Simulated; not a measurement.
Input (wB97X/def2-TZVPD):

Input:
```yaml
crystal:
  periodic: [false, false, false]
  atoms:
    - {symbol: Br, position_ang: [-0.00000000, -0.00000000, -0.03957855]}
    - {symbol: H, position_ang: [0.00000000, 0.00000000, 1.38524928]}
basis:
  gaussian:
    orbitals: def2-TZVPD
hamiltonian:
  xc: {name: wB97X}
total_charge: -1
magnetization: {spin_polarized: true, initial_magnetization: 1}
```

Output:

```
Functional definition: wB97X
integrals: 0.02 GiB planned
500 factors; their error is unknown
integrals: 0.05 GiB planned
112 factors; integrals over basis functions are off by at most 4.2e-5 eV
mean field: 0.28 GiB planned
mean field evaluation 1: about -70059.4759 eV, gradient 2.3e1 eV
mean field evaluation 2: about -70061.0428 eV, gradient 2.0e1 eV
mean field evaluation 4: about -70061.8625 eV, gradient 7.6e-1 eV
mean field evaluation 8: about -70061.9924 eV, gradient 1.9e-1 eV
mean field evaluation 16: about -70062.1983 eV, gradient 6.1e-3 eV
mean field evaluation 32: about -70062.1289 eV, gradient 1.2e0 eV
mean field -70062.19829185 eV, -2574.7382973616 hartree, gradient 1.9e-5 eV, S^2 0.750927; 3 other end points of the search recorded, 0 dependent functions left out
reference -70062.19829006 eV, -2574.7382972960 hartree; 19, 18 occupied and 47, 48 virtual orbitals, 500 factors
Total energy: -70062.19829006 eV, -2574.7382972960 hartree
```

This state (charge -1, doublet) is run at the relaxed geometry of the species with charge 0 and multiplicity 1.
